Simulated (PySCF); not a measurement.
## Nuclear repulsion and electron count by hand

System: C$_{2}$HCl$_{2}$ (SMILES Cl/[C]=C/Cl), doublet, geometry from GFN2-xTB. Level: B3LYP5/6-31G** (PySCF). Sums are taken with unrounded values, so a last digit can differ.

Coordinates (Å):

```
atom         x         y         z
----  --------  --------  --------
Cl1    2.16005   0.00055   0.03645
C2     0.53545  -0.22135   0.00051
C3    -0.54112   0.50802   0.01044
Cl4   -2.12326  -0.19554  -0.04334
H5    -0.59131   1.59485   0.05144
```

Q: Work out the nuclear repulsion energy and the numbers of alpha and beta electrons.

A: In atomic units each pair adds Z_i Z_j / r_ij, with r in bohr (1 bohr = 0.529177 Å).
| pair | r (Å) | r (bohr) | Z_i Z_j | term (Eh) |
|---|---|---|---|---|
| Cl1-C2 | 1.6401 | 3.0993 | 102 | 32.9107 |
| Cl1-C3 | 2.7485 | 5.1940 | 102 | 19.6381 |
| Cl1-Cl4 | 4.2885 | 8.1042 | 289 | 35.6607 |
| Cl1-H5 | 3.1799 | 6.0092 | 17 | 2.8290 |
| C2-C3 | 1.3004 | 2.4574 | 36 | 14.6495 |
| C2-Cl4 | 2.6592 | 5.0252 | 102 | 20.2978 |
| C2-H5 | 2.1379 | 4.0401 | 6 | 1.4851 |
| C3-Cl4 | 1.7324 | 3.2737 | 102 | 31.1575 |
| C3-H5 | 1.0888 | 2.0575 | 6 | 2.9162 |
| Cl4-H5 | 2.3583 | 4.4565 | 17 | 3.8147 |
The sum is 165.3593 Eh; PySCF gives 165.3593 Eh. The atomic numbers add up to 47, so at charge +0 there are 47 electrons; multiplicity 2 means 1 unpaired, so 24 alpha and 23 beta.
